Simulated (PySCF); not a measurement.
## Nonlinear optical response: SMILES C(C)(=O)/C(F)=C\F, C4H4F2O

Geometry:
```json
{"atom": "C1", "x (Å)": "-1.470", "y (Å)": "0.062", "z (Å)": "-0.121"}
{"atom": "C2", "x (Å)": "-0.375", "y (Å)": "-0.834", "z (Å)": "0.376"}
{"atom": "O3", "x (Å)": "-0.565", "y (Å)": "-1.871", "z (Å)": "0.957"}
{"atom": "C4", "x (Å)": "1.022", "y (Å)": "-0.367", "z (Å)": "0.109"}
{"atom": "F5", "x (Å)": "1.972", "y (Å)": "-1.204", "z (Å)": "0.561"}
{"atom": "C6", "x (Å)": "1.463", "y (Å)": "0.735", "z (Å)": "-0.499"}
{"atom": "F7", "x (Å)": "0.661", "y (Å)": "1.667", "z (Å)": "-1.003"}
{"atom": "H8", "x (Å)": "-2.431", "y (Å)": "-0.380", "z (Å)": "0.125"}
{"atom": "H9", "x (Å)": "-1.392", "y (Å)": "0.192", "z (Å)": "-1.198"}
{"atom": "H10", "x (Å)": "-1.391", "y (Å)": "1.045", "z (Å)": "0.339"}
{"atom": "H11", "x (Å)": "2.513", "y (Å)": "0.959", "z (Å)": "-0.632"}
```

Method: quadratic response wB97X-D/def2-SVPD first hyperpolarisability, Taylor convention, gas phase (PySCF 2.14.0). Geometry: GFN2-xTB.

Task: Give β for the processes computed.

Result: In 10⁻³⁰ esu, Taylor convention; the vector part is βᵢ = ⅓ Σⱼ (βᵢⱼⱼ + βⱼᵢⱼ + βⱼⱼᵢ); β∥ is 3/5 of the vector part along the dipole, the dipole points from − to +:
```csv
process,λ (nm),β vector norm,β∥,β HRS,depolarisation ratio
"static β(0;0,0)",∞,1.25,0.33,0.52,4.84
"second harmonic β(−2ω;ω,ω)",1550,1.41,0.39,0.59,4.85
"Pockels β(−ω;ω,0)",1550,1.30,0.35,–,–
"second harmonic β(−2ω;ω,ω)",1064,1.62,0.48,0.68,4.84
"Pockels β(−ω;ω,0)",1064,1.36,0.37,–,–
"second harmonic β(−2ω;ω,ω)",694.3,2.47,0.83,1.03,4.77
"Pockels β(−ω;ω,0)",694.3,1.53,0.44,–,–
```

Task: Which lowest excitations, dipole and polarisabilities go with it?

Result: S1 4.07 eV (f = 0.000); S2 5.85 eV (f = 0.288); S3 7.43 eV (f = 0.004); dipole 3.36 D; isotropic α 53.9 au static, 54.1 au at 1550 nm, 54.4 au at 1064 nm, 54.9 au at 775 nm, 55.2 au at 694.3 nm, 56.2 au at 532 nm, 60.5 au at 347.1 nm.

The PySCF run behind this (11 atoms in its input) took 20 s (wall time) on one thread of Arm Neoverse V2, with a peak memory of 0.62 GiB. The host was shared, so the time is rough.
